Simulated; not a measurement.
BFH4OSn, SMILES `[BH2][SnH]([OH])[F]`. The species carries charge 0 and has multiplicity 1. Sn takes the def2 core potential.

```xyz
8

B     0.700    0.055   -1.590
Sn   -0.519    0.155    0.293
O     0.285   -1.115    1.549
F    -0.244    1.866    1.147
H     1.117    1.057   -2.079
H     0.918   -1.002   -2.094
H    -2.221    0.000    0.324
H    -0.037   -1.015    2.449
```

Problem. List the harmonic frequencies (cm⁻¹, unscaled) at PBE0-D4/def2-TZVP. (Best estimate.)

Solution. Computed: 79, 124, 137, 149, 223, 499, 544, 560, 603, 631, 640, 844, 881, 1141, 1928, 2618, 2729, 3891.

Problem. Is this a minimum?

Solution. Yes, all 18 modes are real.

Problem. Give the ideal-gas thermochemistry at 298.15 K and 1 bar (rigid rotor, harmonic oscillator; point group C1, symmetry number 1).

Solution. Zero-point energy 109.0 kJ/mol; H(298) − E = 130.7 kJ/mol; entropy 356.8 J/(mol·K), of which translation 172.8, rotation 109.6, vibration 74.4; G(298) − E = 24.3 kJ/mol. Modes under 100 cm⁻¹ are hindered rotations or soft bends, so the harmonic entropy is rough.

Problem. Rotational constants (cm⁻¹)?

Solution. 0.1535, 0.1391, 0.09286.

Wall times of runs on this molecule (8 atoms): PBE0-D4/def2-TZVP vibrational analysis, 1.9 min; PBE0-D4/def2-TZVP relaxation, 2.6 min. They ran on 2 threads of Arm Neoverse V2. The hosts were shared, so the times are rough. The program was a development build.
